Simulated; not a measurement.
Species: neutral platinum. Configuration: [Xe] 4f14 5d9 6s1.

Method: Dirac Kohn-Sham, PBEsol, spin-unpolarised, spherical densities, finite nucleus; open shells fill j = l - 1/2 first; Fermi nuclear charge, rms radius 5.427 fm; computed with a radial shooting solver on a logarithmic mesh with Libxc functionals.

Energy parts (eV):
total: -501716.17
kinetic: 573609.68
electron-nucleus: -1261348.66
Hartree: 195599.46
exchange-correlation: -9576.65

Orbitals (lengths in bohr, moments of r in powers of bohr; r(90%) holds 90 % of the orbital's charge):
| orbital | occ. | eigenvalue (eV) | <1/r> | <r> | r(90%) | <r^2> |
|---|---|---|---|---|---|---|
| 1s1/2 | 2 | -78244.38 | 93.86 | 0.01716 | 0.0313 | 0.0004065 |
| 2s1/2 | 2 | -13736.07 | 23.03 | 0.07172 | 0.112 | 0.006149 |
| 2p1/2 | 2 | -13170.35 | 23.00 | 0.05907 | 0.0984 | 0.004358 |
| 2p3/2 | 4 | -11442.46 | 18.86 | 0.06750 | 0.110 | 0.005548 |
| 3s1/2 | 2 | -3225.950 | 8.453 | 0.1866 | 0.275 | 0.03998 |
| 3p1/2 | 2 | -2970.929 | 8.370 | 0.1768 | 0.266 | 0.03649 |
| 3p3/2 | 4 | -2591.151 | 7.293 | 0.1923 | 0.288 | 0.04294 |
| 3d3/2 | 4 | -2164.566 | 7.192 | 0.1676 | 0.261 | 0.03300 |
| 3d5/2 | 6 | -2082.675 | 6.944 | 0.1724 | 0.267 | 0.03475 |
| 4s1/2 | 2 | -692.6980 | 3.573 | 0.4151 | 0.596 | 0.1947 |
| 4p1/2 | 2 | -584.3598 | 3.464 | 0.4180 | 0.608 | 0.1990 |
| 4p3/2 | 4 | -493.8193 | 3.089 | 0.4519 | 0.656 | 0.2323 |
| 4d3/2 | 4 | -315.9237 | 2.884 | 0.4618 | 0.690 | 0.2469 |
| 4d5/2 | 6 | -299.0839 | 2.797 | 0.4731 | 0.707 | 0.2588 |
| 4f5/2 | 6 | -71.7735 | 2.407 | 0.5126 | 0.828 | 0.3203 |
| 4f7/2 | 8 | -68.3187 | 2.373 | 0.5200 | 0.840 | 0.3297 |
| 5s1/2 | 2 | -101.4816 | 1.434 | 0.9534 | 1.37 | 1.021 |
| 5p1/2 | 2 | -66.8810 | 1.306 | 1.035 | 1.50 | 1.212 |
| 5p3/2 | 4 | -51.9046 | 1.167 | 1.136 | 1.66 | 1.463 |
| 5d3/2 | 4 | -6.9561 | 0.8106 | 1.650 | 2.62 | 3.299 |
| 5d5/2 | 5 | -5.6277 | 0.7703 | 1.740 | 2.79 | 3.701 |
| 6s1/2 | 1 | -5.6933 | 0.4378 | 2.915 | 4.39 | 9.797 |
| 6p1/2 | 0 | -1.1652 | 0.2922 | 4.429 | 7.11 | 23.76 |

The highest occupied level is 5d5/2 at -5.628 eV. Summed over all electrons, <r^2> = 61.34 bohr^2, which gives a Langevin (diamagnetic) susceptibility term of -48.6 x 10^-6 cm^3/mol.

The run behind this needed 0.19 s on one thread (processor not recorded).
